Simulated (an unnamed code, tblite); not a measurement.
Cost and result up the ladder for the cluster Si6C (7 atoms). Total charge 0; singlet. Geometry: PBE0-D4/def2-SVP.

```xyz
7

Si    0.272    0.216    2.220
Si   -1.081   -1.970   -0.013
Si    0.908    1.315   -1.838
Si   -0.840   -0.131   -1.354
Si    1.253   -0.702   -0.072
Si    0.198    1.546    0.359
C    -0.710   -0.274    0.699
```

The unnamed code on 4 threads of Intel Xeon Platinum 8375C on a shared host; xTB runs through tblite. Times are rough, summed over both states, and most runs start from the orbitals of an earlier one. PBE0-D4/def2-TZVP serves as the yardstick here, not as an exact answer. The other state is a doublet.

The xTB rows come from tblite. The structure comes from a short search, and lower isomers may exist.

Raw xTB energies of ions are shifted by several eV.

```json
{"level": "PBE0-D4/def2-TZVP", "functions": "253", "vertical IE (eV)": "7.80", "difference from PBE0-D4/def2-TZVP (eV)": "0.00"}
{"level": "GFN1-xTB", "functions": "58", "vertical IE (eV)": "10.72", "difference from PBE0-D4/def2-TZVP (eV)": "2.92"}
{"level": "GFN2-xTB", "functions": "58", "vertical IE (eV)": "8.27", "difference from PBE0-D4/def2-TZVP (eV)": "0.46"}
{"level": "PBE-D4/def2-TZVP", "functions": "253", "vertical IE (eV)": "7.70", "difference from PBE0-D4/def2-TZVP (eV)": "-0.11"}
{"level": "LDA (SPW92)/def2-TZVP (with forces)", "functions": "253", "vertical IE (eV)": "7.83", "difference from PBE0-D4/def2-TZVP (eV)": "0.02"}
```

(1) Estimate how long each takes.

## Answers

(1) LDA (SPW92)/def2-TZVP (with forces) 5.3 s; PBE-D4/def2-TZVP 8.6 s; PBE0-D4/def2-TZVP 42 s. On shared hardware such times vary by a factor of up to 3.

Cost: timed runs behind this (inputs of 7 atoms), on Intel Xeon Platinum 8375C: PBE-D4/def2-TZVP single point in the unnamed code (2 runs), 3.1 to 5.5 s each on 4 threads; PBE0-D4/def2-TZVP single point in the unnamed code (2 runs), 7.5 to 34 s each on 4 threads. The times give a sense of scale, and aren't a controlled comparison. The machines were shared, so the times are rough. The unnamed code was a development build.
